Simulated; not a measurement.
Ir2+, 75 electrons, occupied as [Xe] 4f14 5d7 (the NIST ground configuration). All-electron calculation, Dirac Kohn-Sham, exchange-only PBE, spin-unpolarised, spherical densities, point nucleus; open shells fill j = l - 1/2 first. Program: a radial shooting solver on a logarithmic mesh with Libxc functionals.

X-ray form factor f0, the Fourier transform of the density (f0(0) = 75):

sin(theta)/lambda (1/angstrom)  f0 (electrons)
0.05                                    74.223
0.1                                     72.061
0.15                                    68.929
0.2                                     65.294
0.25                                    61.528
0.3                                     57.863
0.4                                     51.234
0.5                                     45.642
0.6                                     40.919
0.8                                     33.280
1                                       27.335
1.25                                    21.899
1.5                                     18.342
2                                       14.420

Time and hardware: the run behind this needed 0.28 s (wall time) on one thread (processor not recorded).
